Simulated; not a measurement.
Species: the actinium ion Ac3+. Configuration: [Rn].

All-electron calculation, Dirac Kohn-Sham, PBE, spin-unpolarised, spherical densities, point nucleus. Program: a radial shooting solver on a logarithmic mesh with Libxc functionals.

Energy parts (eV):
| part | energy |
|---|---|
| total | -701640.52 |
| kinetic | 846331.53 |
| electron-nucleus | -1797430.59 |
| Hartree | 261703.04 |
| exchange-correlation | -12244.51 |

Orbitals (lengths in bohr, moments of r in powers of bohr):
[
 {"orbital": "1s1/2", "occ.": "2", "eigenvalue (eV)": "-106913.1", "<r>": "0.01432"},
 {"orbital": "2s1/2", "occ.": "2", "eigenvalue (eV)": "-19732.93", "<r>": "0.05941"},
 {"orbital": "2p1/2", "occ.": "2", "eigenvalue (eV)": "-19003.33", "<r>": "0.04832"},
 {"orbital": "2p3/2", "occ.": "4", "eigenvalue (eV)": "-15751.90", "<r>": "0.05815"},
 {"orbital": "3s1/2", "occ.": "2", "eigenvalue (eV)": "-4935.960", "<r>": "0.1545"},
 {"orbital": "3p1/2", "occ.": "2", "eigenvalue (eV)": "-4605.750", "<r>": "0.1455"},
 {"orbital": "3p3/2", "occ.": "4", "eigenvalue (eV)": "-3863.271", "<r>": "0.1632"},
 {"orbital": "3d3/2", "occ.": "4", "eigenvalue (eV)": "-3335.945", "<r>": "0.1410"},
 {"orbital": "3d5/2", "occ.": "6", "eigenvalue (eV)": "-3182.862", "<r>": "0.1463"},
 {"orbital": "4s1/2", "occ.": "2", "eigenvalue (eV)": "-1242.654", "<r>": "0.3374"},
 {"orbital": "4p1/2", "occ.": "2", "eigenvalue (eV)": "-1095.639", "<r>": "0.3365"},
 {"orbital": "4p3/2", "occ.": "4", "eigenvalue (eV)": "-905.4480", "<r>": "0.3724"},
 {"orbital": "4d3/2", "occ.": "4", "eigenvalue (eV)": "-669.9929", "<r>": "0.3710"},
 {"orbital": "4d5/2", "occ.": "6", "eigenvalue (eV)": "-634.7553", "<r>": "0.3819"},
 {"orbital": "4f5/2", "occ.": "6", "eigenvalue (eV)": "-326.2464", "<r>": "0.3761"},
 {"orbital": "4f7/2", "occ.": "8", "eigenvalue (eV)": "-317.3714", "<r>": "0.3817"},
 {"orbital": "5s1/2", "occ.": "2", "eigenvalue (eV)": "-283.4595", "<r>": "0.7147"},
 {"orbital": "5p1/2", "occ.": "2", "eigenvalue (eV)": "-228.2073", "<r>": "0.7479"},
 {"orbital": "5p3/2", "occ.": "4", "eigenvalue (eV)": "-185.5442", "<r>": "0.8278"},
 {"orbital": "5d3/2", "occ.": "4", "eigenvalue (eV)": "-105.1926", "<r>": "0.9443"},
 {"orbital": "5d5/2", "occ.": "6", "eigenvalue (eV)": "-99.0135", "<r>": "0.9737"},
 {"orbital": "5f5/2", "occ.": "0", "eigenvalue (eV)": "-21.0696", "<r>": "1.683"},
 {"orbital": "5f7/2", "occ.": "0", "eigenvalue (eV)": "-20.5511", "<r>": "1.722"},
 {"orbital": "6s1/2", "occ.": "2", "eigenvalue (eV)": "-61.8759", "<r>": "1.591"},
 {"orbital": "6p1/2", "occ.": "2", "eigenvalue (eV)": "-46.3674", "<r>": "1.778"},
 {"orbital": "6p3/2", "occ.": "4", "eigenvalue (eV)": "-39.3271", "<r>": "1.984"},
 {"orbital": "7s1/2", "occ.": "0", "eigenvalue (eV)": "-20.3543", "<r>": "3.482"}
]

The highest occupied level is 6p3/2 at -39.327 eV. For comparison, the ionisation energy in NIST's Atomic Spectra Database is 45 eV (semi-empirical). In exact Kohn-Sham theory the highest level is minus the ionisation energy, but local and semilocal functionals leave it too shallow, through self-interaction and a potential that decays too fast; potentials with the right tail come closer. Summed over all electrons, <r^2> = 51.99 bohr^2, which gives a Langevin (diamagnetic) susceptibility term of -41.2 x 10^-6 cm^3/mol. The density falls to 0.001 e/bohr^3 at r = 3.70 bohr.

Timing: the run behind this took 0.27 s on one thread of Arm Neoverse N1. The host was shared with other jobs, which can slow a run.
